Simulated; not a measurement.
C2H4F2InN (SMILES CC#N.[F][InH][F]), singlet, geometry from GFN2-xTB (such geometries of metal compounds can be far from the true shape) (all electrons, no relativity); CASSCF(4,5)/STO-3G run with an electronic-structure code.

Here is a job for the program.
Input:
```yaml
crystal:
  periodic: [false, false, false]
  atoms:
    - {symbol: In, position_ang: [0.35782414, -0.80879723, 0.06764374]}
    - {symbol: H, position_ang: [1.43443112, -1.94155256, -0.45644967]}
    - {symbol: F, position_ang: [0.63309484, 0.30736918, 1.65170778]}
    - {symbol: F, position_ang: [-1.57209278, -0.93776486, -0.19994906]}
    - {symbol: C, position_ang: [-1.16078979, 2.99751990, -0.34273893]}
    - {symbol: C, position_ang: [-0.32131657, 1.95862707, -0.82058693]}
    - {symbol: N, position_ang: [0.35783009, 1.10878647, -1.18890828]}
    - {symbol: H, position_ang: [-2.10024427, 2.99645552, -0.89531635]}
    - {symbol: H, position_ang: [-0.66978618, 3.96543781, -0.43778086]}
    - {symbol: H, position_ang: [-1.35897462, 2.78589717, 0.71148868]}
basis:
  gaussian:
    orbitals: STO-3G
hamiltonian:
  xc: hf
magnetization: {spin_polarized: false}
correlation: {active_space: {window: {electrons: 4, orbitals: 5}}}
```

Output, abridged:

```
Functional definition: HF
778 factors; integrals over basis functions are off by at most 3.7e-5 eV
mean field evaluation 1: about -163529.6871 eV, gradient 3.6e1 eV
mean field evaluation 2: about -163529.7855 eV, gradient 3.6e1 eV
mean field evaluation 4: about -163535.5155 eV, gradient 5.1e0 eV
mean field evaluation 8: about -163535.6228 eV, gradient 7.6e-4 eV
mean field -163535.62283879 eV, -6009.8232908990 hartree, gradient 4.4e-6 eV, S^2 0.000000; 0 other end points of the search recorded, 0 dependent functions left out
reference -163535.62283879 eV, -6009.8232908990 hartree; 45, 45 occupied and 11, 11 virtual orbitals, 778 factors
state -163538.09398682 eV, -6009.9141039143 hartree
Total energy: -163538.09398682 eV, -6009.9141039143 hartree
```
